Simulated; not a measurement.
Computed with an electronic-structure code.

A structure relaxed at PBE0-D4/def2-TZVP, charge 0, multiplicity 1:

```csv
atom,x (Å),y (Å),z (Å)
C1,-0.1759,0.8933,1.0001
Ge2,0.1860,-0.1911,-0.5316
O3,-0.4289,-1.8176,-0.3574
F4,-0.4683,0.4845,-1.9795
F5,1.8738,-0.2847,-0.8833
H6,0.2905,0.4468,1.8776
H7,-1.2529,0.9559,1.1525
H8,0.2290,1.8917,0.8389
H9,-0.2535,-2.3789,-1.1173
```

Task: Give its formula and SMILES.

Result: CH4F2GeO, `[CH3][Ge]([OH])([F])[F]`.

Task: Point group (tolerance 0.08 Å, 0.16 Å for H)?

Result: Cs.

Task: Summarise the bond lengths by kind.

Result: 1 × C–Ge 1.911 Å; 3 × C–H 1.089 to 1.090 Å; 1 × Ge–O 1.748 Å; 2 × F–Ge 1.727 Å; 1 × H–O 0.961 Å.

Wall times of runs on this molecule (9 atoms): PBE0-D4/def2-TZVP relaxation, 28 s; PBE0-D4/def2-TZVP vibrational analysis, 1.7 min. They ran on 4 threads (processor not recorded). The program was a development build.
